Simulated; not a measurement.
`S=C[SiH2][SnH3]` + `Cl[SiH2]Br` → `S=C[SiH2]Br` + `Cl[SiH2][SnH3]`  (redistribution)

Isolated molecules relaxed with PBE0-D4/def2-TZVP; ΔE leaves out vibrations. CBS: MP2 limit from def2 TZ/QZ plus the TZ coupled-cluster correction, frozen cores. Functionals use def2-TZVPP. Elements past krypton have def2 core potentials. For Br, Sn outer-core shells are correlated without core-valence functions, which leaves a few kJ/mol of doubt a bond. Scalar relativity is left out up to krypton. One conformer a species, not always the lowest.

(1) Is it downhill or uphill in electronic energy at CCSD(T)/CBS, and by how much? (Estimate.)

(2) What do these levels give: PBE0-D4, B2PLYP, r2SCAN, PBE0, HF/def2-QZVPP, HF/CBS(def2)? (Estimate.)

Largest T1 diagnostic among the species: 0.015.

## Answers

(1) The program gave: Uphill: ΔE = +0.06 eV.

(2) The program gave: PBE0-D4 0.07, B2PLYP 0.05, r2SCAN 0.08, PBE0 0.06, HF/def2-QZVPP 0.01, HF/CBS(def2) 0.01 eV.

In def2-TZVPP, CCSD(T) changes the Hartree–Fock value by +0.04 eV (the triples alone add +0.01 eV) and MP2 changes it by +0.06 eV.

Wall times of runs on species here (5 to 10 atoms): PBE0-D4/def2-TZVPP single point (4 runs), 2.1 to 5.5 s each on 2 to 4 threads; PBE0-D4/def2-TZVP vibrational analysis (3 runs), 38 s to 3 min each on 2 threads. The processor was Arm Neoverse V1 (where recorded). Some hosts were shared with other jobs. The program was a development build.
